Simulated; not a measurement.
Values are calculated unless marked as measured or tabulated.
All-electron atom: Og in [Rn] 5f14 6d10 7s2 7p6 (a chosen configuration; the ground configuration is not known).

Level of theory: scalar-relativistic Kohn-Sham, r2SCAN, spin-polarised, spherical densities, finite nucleus; meta-GGA in the generalised Kohn-Sham scheme; Fermi nuclear charge, rms radius 6.14 fm (estimated from 0.836 A^(1/3) + 0.57 fm) (a radial shooting solver on a logarithmic mesh with Libxc functionals).

Energy parts (Ry):
total: -108328.8398
kinetic: 151190.3197
electron-nucleus: -295667.4661
Hartree: 37657.8486
exchange-correlation: -1509.5419

Orbitals (lengths in bohr, moments of r in powers of bohr; <r^-3> diverges for s and p1/2):
orbital  occ.  eigenvalue (Ry)  <r^-3>
1s          2        -16383.52       -
2s          2        -3434.113       -
2p          6        -2469.665  151100
3s          2        -935.0661       -
3p          6        -679.3200   40800
3d         10        -541.2078    3266
4s          2        -276.2541       -
4p          6        -193.6286   12150
4d         10        -141.0297   925.0
4f         14        -94.52151   216.3
5s          2        -76.55222       -
5p          6        -48.86316    3578
5d         10        -29.23871   247.0
5f         14        -11.54487   45.67
6s          2        -16.49428       -
6p          6         -8.39775   828.2
6d         10         -2.72166   41.24
7s          2         -2.10087       -
7p          6         -0.54400   95.56

The highest occupied level is 7p at -7.402 eV. The density falls to 0.001 e/bohr^3 at r = 4.76 bohr. Summed over all electrons, <r^2> = 97.27 bohr^2, which gives a Langevin (diamagnetic) susceptibility term of -77 x 10^-6 cm^3/mol.

Time and hardware: the calculation behind this took 0.59 s of wall time on one thread (processor not recorded).
